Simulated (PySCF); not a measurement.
**Bonding in `C#CC#C[Si](N)(N)O[SiH3]`**

C4H8N2OSi2.
SMILES with atom numbers: `[CH:1]#[C:2][C:3]#[C:4][Si:5]([NH2:6])([NH2:7])[O:8][SiH3:9]` (hydrogens: H10 on C1; H11, H12 on N6; H13, H14 on N7; H15, H16, H17 on Si9)

Geometry (GFN2-xTB, Å), atoms numbered from 1 in this order:
```
atom  x, y, z in Å
C1     4.149    2.306    0.758
C2     3.158    1.622    0.708
C3     2.041    0.850    0.649
C4     1.044    0.163    0.608
Si5   -0.475   -0.893    0.481
N6    -0.314   -2.390   -0.352
N7    -0.924   -1.283    2.094
O8    -1.586   -0.037   -0.352
Si9   -2.236    0.982   -1.416
H10    5.009    2.904    0.802
H11   -0.243   -2.363   -1.356
H12    0.319   -3.075    0.025
H13   -1.065   -0.531    2.747
H14   -1.625   -1.994    2.227
H15   -1.797    2.335   -1.072
H16   -1.781    0.609   -2.757
H17   -3.679    0.806   -1.259
```

Bond orders from the PBE0/pcSseg-1 density (PySCF). One conformer (not necessarily the lowest) at the GFN2-xTB geometry, without solvent, vibrations or thermal averaging.

(1) Where do the orders between heavy atoms depart from those drawn in the SMILES?

(2) Give the Mayer order of every bond, beside its length.

## Answers

(1) The largest departure is 0.789, at C1–C2 (drawn triple, 2.211). Drawn single, order below 0.88: C2–C3 (0.871) and C4–Si5 (0.821). Drawn double or triple, more than 0.30 short of the drawn order: C1–C2 (2.211) and C3–C4 (2.308).

(2) 
```
   bond  drawn as  length (Å)  Mayer order
  C1–C2    triple       1.205        2.211
  C2–C3    single       1.359        0.871
  C3–C4    triple       1.212        2.308
 C4–Si5    single       1.854        0.821
 Si5–N6    single       1.721        1.078
 Si5–N7    single       1.720        1.105
 Si5–O8    single       1.631        0.938
 O8–Si9    single       1.610        0.939
 C1–H10    single       1.048        1.142
 N6–H11    single       1.006        0.945
 N6–H12    single       1.006        0.946
 N7–H13    single       1.006        0.944
 N7–H14    single       1.006        0.943
Si9–H15    single       1.463        0.929
Si9–H16    single       1.465        0.921
Si9–H17    single       1.462        0.928
```

By pair of heavy elements: C–C: lowest C2–C3 (0.871, 1.359 Å), highest C3–C4 (2.308, 1.212 Å); in 1 of the 3 pairs the longer bond (by over 0.003 Å) has the higher order (by 0.02 or more). N–Si: lowest Si5–N6 (1.078, 1.721 Å), highest Si5–N7 (1.105, 1.720 Å). O–Si: all 2 within 0.02 of one another (0.938 to 0.939).

Task: Sum the orders of all bonds at each heavy atom with more than one neighbour and set the sums beside the valence in the SMILES.

Result: C1 3.353 (drawn 4), C2 3.082 (drawn 4), C3 3.179 (drawn 4), C4 3.129 (drawn 4), Si5 3.942 (drawn 4), N6 2.969 (drawn 3), N7 2.992 (drawn 3), O8 1.877 (drawn 2), Si9 3.717 (drawn 4). Orders between atoms that aren't bonded are not in these sums.

Mayer orders depend on the basis set.

Run time: the PBE0/pcSseg-1 NMR shielding run behind this (17 atoms in its input) needed 36 s (wall time) on one thread (processor not recorded).
